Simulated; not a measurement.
Consider the ligand exchange at a B–Se bond: `NB(O)[SeH]` + `NCF` → `NB(O)NCF` + H₂Se.

Program: an electronic-structure code. Geometries: PBE0-D4/def2-TZVP. ΔE: electronic, gas phase. CCSD(T)/CBS adds triple-zeta CCSD(T) − MP2 to the extrapolated MP2 energy (def2 sets, frozen cores). For Se outer-core shells are correlated without core-valence functions, which leaves a few kJ/mol of doubt a bond. Scalar relativity is left out up to krypton. One conformer a species, not always the lowest.

```
     species  CCSD(T)/CBS(def2) energy (Eh)
`NB(O)[SeH]`                    -2557.90484
       `NCF`                     -194.94856
  `NB(O)NCF`                     -350.96699
        H₂Se                    -2401.89790
```

(1) Work out ΔE.

Largest T1 diagnostic among the species: 0.011.

## Answers

(1) ΔE = (-350.96699) + (-2401.89790) − (-2557.90484) − (-194.94856) = -0.01149 Eh = -30.2 kJ/mol.

At CCSD(T), def2-SVP lies −13.4 kJ/mol from the extrapolated value and def2-TZVPP −2.3 kJ/mol. From BLYP to BHLYP (50 % exact exchange), in def2-TZVPP and without D4, ΔE moves by −6.5 kJ/mol. In def2-TZVPP, CCSD(T) changes the Hartree–Fock value by +4.4 kJ/mol (the triples alone add +1.4 kJ/mol) and MP2 changes it by +9.0 kJ/mol.

Wall times of runs on species here (3 to 12 atoms): PBE0-D4/def2-TZVPP single point (4 runs), 0.56 to 2 s each; PBE0-D4/def2-TZVP vibrational analysis (4 runs), 4.5 s to 1.8 min each. They ran on 2 to 4 threads of various AMD EPYC, Arm Neoverse and Intel Xeon processors. The hosts were shared, and the program was a development build.
